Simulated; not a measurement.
Correlation energies from several functionals, in hartree. Species: Sr [Kr] 5s2; Au+ [Xe] 4f14 5d10; Pr36+ [Ar] 3d5; No [Rn] 5f14 7s2. Calculated with a radial shooting solver on a logarithmic mesh with Libxc functionals: non-relativistic Kohn-Sham, LDA (Slater exchange, Perdew-Wang correlation), spin-polarised, spherical densities, point nucleus. Every spin shell is full or empty, so the densities are truly spherical. Functionals are evaluated on that one density, not self-consistently.

| functional | Sr | Au+ | Pr36+ | No |
|---|---|---|---|---|
| PW92 | -3.4412 | -8.1729 | -2.7430 | -10.973 |
| Wigner | -1.9977 | -4.2344 | -1.1899 | -5.5280 |
| PBE | -1.8474 | -4.8143 | -1.2029 | -6.6134 |
| PBEsol | -2.1131 | -5.3864 | -1.3993 | -7.3617 |
| AM05 | -3.1804 | -7.7014 | -2.5350 | -10.394 |
| OP (B88) | -1.7665 | -4.1844 | -1.2063 | -5.5659 |
| TPSS | -1.8517 | -4.8118 | -1.2080 | -6.6107 |
| r2SCAN | -1.8731 | -4.8605 | -1.2125 | -6.6972 |
| Tao-Mo | -1.7675 | -4.7067 | -1.1502 | -6.4948 |

Timing: 4 timed runs behind this took 0.11 to 0.33 s of wall time each, on one thread (processor not recorded).
